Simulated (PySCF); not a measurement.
Some computed properties have been withheld. Give your best values.

Species: C8H12NP.
InChI=1S/C8H12NP/c1-8(2,3)7-9-5-4-6-10-7/h4-6H,1-3H3

Conformer (atom-mapped SMILES and torsion angles): `[CH3:1][C:2]([CH3:3])([CH3:4])[c:5]1[n:6][cH:7][cH:8][cH:9][p:10]1`: C1–C2–C5–N6 16°.

```tsv
property	level	value
point group of the GFN2-xTB geometry	GFN2-xTB	?
rotational constants A, B, C of the GFN2-xTB geometry	GFN2-xTB	?
dipole moment	PBE0/pcSseg-1	1.11 D
HOMO energy	PBE0/pcSseg-1	-6.83 eV
LUMO energy	PBE0/pcSseg-1	-1.78 eV
13C chemical shifts (computed TMS as zero) by class	GIAO PBE0/pcSseg-1	220.0 (1 C), 176.9 (1 C), 149.4 (1 C), 125.6 (1 C), 45.5 (1 C), 34.9 (3 C) ppm
1H chemical shifts (computed TMS as zero) by class	GIAO PBE0/pcSseg-1	?
isotropic shieldings of nuclei other than C and H, by class	GIAO PBE0/pcSseg-1	-91 (1 N), 97 (1 P) ppm
```

Electronic properties: PySCF, gas phase, density fitting. NMR classes are plain means over equivalent atoms (diastereotopic ones count apart unless rotation or inversion swaps them), as if these changed places fast; in this geometry the members of some classes differ.

Question: Give the 1H chemical shifts (computed TMS as zero) by class.

Answer: 9.76 (1 H), 9.00 (1 H), 7.53 (1 H), 1.57 (9 H) ppm.

Question: What is the point group of the GFN2-xTB geometry?

Answer: C1.

Question: Give the rotational constants A, B, C of the GFN2-xTB geometry.

Answer: 2.064, 0.932, 0.746 GHz.

The dipole equals about 3.7 × 10⁻³⁰ C·m (1 D = 3.33564 × 10⁻³⁰ C·m). With B = h/(8π²I), that is 505.379 GHz u Å² over I, the principal moments of inertia are 244.9, 542.5 and 677.7 u Å² (most abundant isotopes). The rotational constants make it an asymmetric top with κ = (2B − A − C)/(A − C) = -0.72, nearer the prolate limit (−1).

Cost: the PBE0/pcSseg-1 NMR shielding run behind this (22 atoms in its input) took 97 s of wall time on one thread of Arm Neoverse N1, with a peak memory of 1.2 GiB. The host was shared, so the time is rough.
